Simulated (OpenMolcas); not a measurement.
Tm3+: CASPT2 settings compared

* Program: OpenMolcas 26.06
* Basis: ANO-RCC-VDZ [7s6p4d2f]
* Scalar Hamiltonian: DKH3, point nucleus
* Active space: 12 electrons in 7 orbitals (4f)
* State averaging: 2S+1 = 3 even, 21 roots (18 in the spin-orbit step); 2S+1 = 1 even, 9 roots kept (CI in the orbitals of an earlier block)
* Spin-orbit coupling: RASSI with atomic mean-field integrals over the reference wave functions, term energies averaged over their components

Methods on the same reference wave functions:
A. CASSCF
B. SS-CASPT2, IPEA 0.4 Eh, imaginary shift 0.3 Eh (closed shells correlated: 4d 5s 5p)
C. SS-CASPT2, IPEA 0.15 Eh, sigma2 regulariser 0.1 Eh (closed shells correlated: none)
D. SS-CASPT2, IPEA 0.3 Eh, sigma1 regulariser 0.1 Eh (closed shells correlated: 5s 5p)

Energies in cm-1 above 4f12 3H6, the measured ground level; measured values from the list in Tchang-Brillet, Wyart, Meftah and Ait Mammar, Atoms 6, 52 (2018).

```csv
Level,A,B,C,D,Measured
4f12 3H6,0.0,0.0,0.0,0.0,0.0
4f12 3F4 [53 %],6465,5300,6190,5920,
4f12 3H5,8134,8130,8130,8130,8217
4f12 3H4 [58 %],13115,12520,12940,12800,12547
4f12 3F3,16077,14390,15530,15050,14410
4f12 3F2,20144,18460,19590,19120,15090
4f12 1G4 [56 %],21786,21260,21760,21730,21174
```

Deviations, from unrounded energies. A percentage is the sum of absolute deviations over the sum of measured energies, with the sign that they share, or ± where signs differ.

```tsv
Against measurement	Levels	A	B	C	D
mean absolute deviation (cm-1)	5	1600	710	1300	1100
fine structure of the ground term (%)	2	±3.1	-0.5	±2.3	±1.6
other terms of the ground configuration (%)	3	+14.5	±6.8	+12.2	+10.3
```

B lies closest to measurement on these levels and A furthest from it. The largest miss of B in the table is 4f12 3F2, by +3400 cm-1. The ranking rests on the paired levels alone, and a cruder setting can come out closer through cancelling errors.

Among B to D the level of the table that moves most is 4f12 3F3, by 1100 cm-1 (lowest in B, highest in C).

From A to B the spin-free energies of the other terms of 4f12 shown, above 3H, scale by factors of 0.79 to 0.93, as is usual when dynamic correlation screens the repulsion within a d or f shell.

The lowest spin-free term lies below A's lowest term by 0.706 hartree in B, 0.294 hartree in C, 0.548 hartree in D.

A closer look at one computed level and its measured partner. Energies are in cm-1, with the miss, computed minus measured, in parentheses; the term weight is the lowest over the columns.

```csv
Level,Measured,A,B,C,D,Term weight %,Paired by,Pair
4f12 3F2,15090,20144 (+5054),18460 (+3370),19590 (+4500),19120 (+4030),100,name (listed term from a fit),firm
```

"Name" means that the configuration has one term of that name, and list and calculation one level of it with that J. This measured value was read from a digital text, not a scan. The spin-orbit step lacks a higher 1D term of 4f12, which would mix with 4f12 3F2 and lower it. The pairing is firm, so the calculation misses by this amount.

CASPT2 breaks the degeneracy within a term, and the mean is taken; among the terms shown or strongly mixed into the levels shown the widest spread is 380 cm-1 (4f12 1G, B). Some high roots are left out of the spin-orbit mixing, which shifts the levels that they would mix with. Terms from blocks run as CI alone lack orbitals of their own. The basis is small and was not contracted for so high a charge. Some firmly paired levels miss their measured energy by over 15 % even with CASPT2 (concerns B, C, D). Computed and measured levels are paired by configuration, term and J, however far they differ. A level stays unpaired where the measured list used here lacks it, where its name finds no single partner or where under 55 % of it is one term. A level without a partner can miss by more than the paired ones, and the real levels can be mixed otherwise than the computed ones. Only configurations of the active space appear.

The term weight is that of the spin-free term in the level, not the purity of its configuration. A share in square brackets marks a mixed level and gives the weight of the term that names it, the lowest over the columns.

Time and hardware: 4 timed runs behind this took 3.4 to 9.6 s of wall time each, on one thread of Arm Neoverse V1. Launch command: `OMP_NUM_THREADS=1 MOLCAS_MEM=2252 MOLCAS_PROJECT=a pymolcas a.inp > a.log`. The hosts were shared with other jobs, which can slow a run.
